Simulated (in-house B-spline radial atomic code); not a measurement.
A calculation on neutral lawrencium: its settings, and results tabulated from the run. Computed with a radial B-spline atomic code at the basis-set limit: scalar-relativistic (X2C) LC-wPBE, spin-polarised, spherical fractional occupations, Fermi nucleus of rms radius 5.94651 fm.

Command:
```bash
python run_scf.py task.json out
```
Settings (nuclear radius in fm, mass in u):
```
Z                103
configuration    [Rn] 5f14 7s2 7p1
hamiltonian      x2c
method           lc_wpbe
spin_polarised   True
nucleus          fermi
rms_radius       5.94651
atomic_mass      266.11987
speed_of_light   137.035999084
```

Output (hartree, bohr):
```
 radial grid: 76 intervals, B-splines of order 8, outer radius 50 bohr

 iter        energy (Eh)    residual
    1      -37551.288501    2.31e+00
    2      -37552.532387    3.24e-01
    3      -37555.162876    9.88e-02
    4      -37555.426018    3.93e-02
    5      -37555.412366    2.86e-02
    6      -37555.435403    1.42e-02
    7      -37555.442133    1.57e-03
    8      -37555.442215    2.31e-04
    9      -37555.442217    6.29e-05
   10      -37555.442217    6.24e-06
   11      -37555.442217    6.86e-07

 total energy                    -37555.44222
 kinetic                           49506.1152
 electron-nucleus                -100280.0498
 Hartree                           13824.2378
 exact exchange                      -22.3682
 exchange-correlation               -583.3772

 orbital      occ     eigenvalue          <r>       <r^2>       <1/r>       r_max
 1s up      1.000     -5620.3723    0.0104122 0.000160949     184.198    0.005357
 1s down    1.000     -5620.3723    0.0104122 0.000160949     184.198    0.005357
 2s up      1.000     -1099.1143    0.0467359  0.00266817     45.0472     0.03989
 2s down    1.000     -1099.1143    0.0467359  0.00266817     45.0472     0.03989
 2p up      3.000      -881.5311    0.0452776  0.00253839     29.0199     0.03458
 2p down    3.000      -881.5310    0.0452776  0.00253839     29.0199     0.03458
 3s up      1.000      -287.4203     0.123279   0.0175769     15.4804      0.1149
 3s down    1.000      -287.4202     0.123279   0.0175769     15.4804      0.1149
 3p up      3.000      -228.2747     0.129567   0.0196199     11.3232      0.1197
 3p down    3.000      -228.2747     0.129567   0.0196199     11.3232      0.1197
 3d up      5.000      -181.2499     0.120023    0.016836      9.9784     0.09903
 3d down    5.000      -181.2498     0.120023    0.016836      9.9784     0.09903
 4s up      1.000       -78.0666     0.265609   0.0798468     6.44867       0.255
 4s down    1.000       -78.0665     0.265609   0.0798468     6.44867       0.255
 4p up      3.000       -58.7170     0.289628   0.0954391     5.03643      0.2765
 4p down    3.000       -58.7170     0.289628    0.095439     5.03643      0.2765
 4d up      5.000       -41.0355     0.301237    0.104382     4.42233      0.2806
 4d down    5.000       -41.0355     0.301237    0.104382     4.42234      0.2806
 5s up      1.000       -18.4777     0.536429    0.322014     2.87768      0.5159
 5s down    1.000       -18.4776      0.53643    0.322015     2.87768      0.5159
 5p up      3.000       -12.1804     0.607568    0.414668     2.30423      0.5768
 5p down    3.000       -12.1802     0.607568    0.414668     2.30422      0.5768
 4f up      7.000       -24.1957     0.290028   0.0974551      4.0565      0.2388
 4f down    7.000       -24.1956     0.290028   0.0974549     4.05651      0.2388
 5d up      5.000        -6.0976     0.704004    0.563282     1.90488      0.6446
 5d down    5.000        -6.0974      0.70399    0.563258     1.90491      0.6446
 6s up      1.000        -2.8981       1.1814     1.56195     1.16921       1.077
 6s down    1.000        -2.8974       1.1815      1.5623     1.16919       1.077
 6p up      3.000        -1.3969      1.49406     2.52239    0.872455       1.307
 6p down    3.000        -1.3965      1.49482     2.52484     0.87194       1.308
 5f up      7.000        -0.7200     0.987727     1.18737     1.34868      0.7634
 5f down    7.000        -0.7197     0.987605     1.18682     1.34876      0.7634
 7s up      1.000        -0.3600      3.42127     13.3141    0.371113       2.889
 7s down    1.000        -0.3398      3.30766     12.3786    0.384383       2.829
 7p up      1.000        -0.0589      5.63588     37.0996     0.22113       4.465

 Slater integrals (Eh)
   F0(7s up,7s up)               0.263933
   F0(7s up,7s down)             0.268204
   F0(7s up,7p up)               0.192477
   G1(7s up,7p up)               0.091113
   F0(7s down,7s down)           0.272693
   F0(7s down,7p up)             0.193960
   F0(7p up,7p up)               0.161154
   F2(7p up,7p up)               0.084631
```


Caution: exact exchange at fractional occupations of open shells leaves self-interaction of up to several eV.

One-electron X2C: radii and densities carry no picture-change correction, so inner-shell <1/r> comes out high (for 1s by about 2 % at Z = 33, 5 % at 54, 10 % at 75, 30 % at 118) and <r> low.

The run behind this took 3 s on one thread (processor not recorded).
